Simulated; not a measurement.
C$_{2}$H$_{3}$BrFSbSe, SMILES `F[CH]([SbH2])C(=[Se])Br`. The species carries charge 0 and has multiplicity 1. Sb: def2 effective core potential.

```
atom   x (Å)   y (Å)   z (Å)
  F1   0.954  -1.072   0.856
  C2  -0.049  -0.642   0.043
 Sb3  -1.062   1.127   0.981
  C4   0.424  -0.254  -1.290
 Se5   2.079   0.020  -1.776
 Br6  -1.062  -0.036  -2.472
  H7  -0.826  -1.411  -0.015
  H8   0.453   1.891   1.163
  H9  -0.911   0.378   2.511
```

Task: What are the harmonic wavenumbers in cm⁻¹ at PBE0-D4/def2-TZVP (finite differences of forces, unscaled)? (Estimate.)

Result: the program gave: 34, 71, 91, 159, 196, 237, 333, 392, 515, 581, 645, 672, 831, 849, 1011, 1136, 1231, 1337, 1967, 1984, 3079.

Task: Is this a minimum?

Result: Yes, all 21 modes are real.

Task: Give the ideal-gas thermochemistry at 298.15 K and 1 bar (rigid rotor, harmonic oscillator; point group C1, symmetry number 1).

Result: Zero-point energy 103.8 kJ/mol; H(298) − E = 128.6 kJ/mol; entropy 417.4 J/(mol·K), of which translation 181.1, rotation 133.6, vibration 102.7; G(298) − E = 4.1 kJ/mol. Modes under 100 cm⁻¹ are hindered rotations or soft bends, so the harmonic entropy is rough.

Task: Rotational constants (cm⁻¹)?

Result: 0.03263, 0.01588, 0.01188.

Wall-clock times of runs on this molecule (9 atoms): PBE0-D4/def2-TZVP relaxation, 5.9 min; PBE0-D4/def2-TZVP vibrational analysis, 7.5 min. They ran on 4 threads (processor not recorded). The program was a development build.
